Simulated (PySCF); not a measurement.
Species: C8H11 (doublet state).
Z-matrix (Å and degrees, GFN2-xTB geometry), rows numbered from 1:
```
C 
C   1  1.3493
C   2  1.4139  1  127.02
C   3  1.4036  2  109.70  1  -179.75
C   4  1.3600  3  110.21  2    -0.01
C   5  1.5013  4  110.42  3    -0.17
C   6  1.5331  2  111.31  1   -62.07
C   6  1.5328  2  111.43  1    61.20
H   1  1.0752  2  122.07  3   179.98
H   1  1.0760  2  121.04  3    -0.10
H   3  1.0747  2  124.68  1     0.23
H   4  1.0769  3  124.34  2   179.98
H   5  1.0743  4  126.96  3  -179.98
H   7  1.0877  6  110.14  2   -55.58
H   7  1.0871  6  110.31  2    64.29
H   7  1.0878  6  110.28  2  -175.56
H   8  1.0879  6  110.23  2   174.46
H   8  1.0872  6  110.33  2   -65.48
H   8  1.0878  6  110.16  2    54.48
```

The hyperfine couplings belong to this conformer and change with its torsions.

The species is `CC1(C)C([CH2])=CC=C1` [radical].

Method: PySCF 2.14.0, UKS B3LYP, pcH-1 on C H, non-relativistic, mean-field spin-orbit, GIAO. Isolated species at its GFN2-xTB geometry (one conformer only). A GFN2-xTB geometry isn't a minimum of the functional, and hyperfine couplings can be far from their values at a DFT geometry. No stability test was run, so a lower SCF solution isn't excluded. ⟨S²⟩ is 0.788 where a pure state has 0.75.

Question: Predict the first-order ENDOR lines of H11, H13, H9, H10 and H12 under fast tumbling at B = 3345.0 mT (W band).

Answer: ν± = |νn ± a/2|, one line for each electron-spin manifold; νn = |g_N| × 7.62259 MHz/T × B.

```json
{"nuclei": "H11", "isotope": "1H", "g_N": "5.5857", "νn (MHz)": "142.42", "a_iso (MHz)": "-34.50", "lower line (MHz)": "125.17", "upper line (MHz)": "159.67"}
{"nuclei": "H13", "isotope": "1H", "g_N": "5.5857", "νn (MHz)": "142.42", "a_iso (MHz)": "-32.34", "lower line (MHz)": "126.25", "upper line (MHz)": "158.59"}
{"nuclei": "H9", "isotope": "1H", "g_N": "5.5857", "νn (MHz)": "142.42", "a_iso (MHz)": "-28.71", "lower line (MHz)": "128.06", "upper line (MHz)": "156.78"}
{"nuclei": "H10", "isotope": "1H", "g_N": "5.5857", "νn (MHz)": "142.42", "a_iso (MHz)": "-27.38", "lower line (MHz)": "128.73", "upper line (MHz)": "156.11"}
{"nuclei": "H12", "isotope": "1H", "g_N": "5.5857", "νn (MHz)": "142.42", "a_iso (MHz)": "9.74", "lower line (MHz)": "137.55", "upper line (MHz)": "147.29"}
```

Question: Which pairs are centred on the nuclear Larmor frequency, and which on half the coupling?

Answer: Centred on νn, since |a| < 2νn: H11, H13, H9, H10 and H12. No pair has |a| > 2νn.

Question: At what field would the lower line of H10 fall to zero frequency?

Answer: Where νn = |a|/2, that is B = 13.69 MHz/(5.5857 × 7.62259 MHz/T) = 322 mT, as far as first order holds there.

H9 and H10 aren't averaged: C1 is flat or nearly so (angle sum 360°), and its turn about the short C1–C2 bond (1.35 Å) is taken as slow.

The Mulliken spin populations are largest on C3 (+0.54), C5 (+0.50), C1 (+0.47) and C4 (-0.22). Three atoms exceed +0.15. The angles at C3 add up to 360.0°, so it is planar.

Timing: the PySCF run behind this (19 atoms in its input) took 1.8 min of wall time on one thread of Arm Neoverse V2, with a peak memory of 0.97 GiB. The host was shared, so the time is rough.
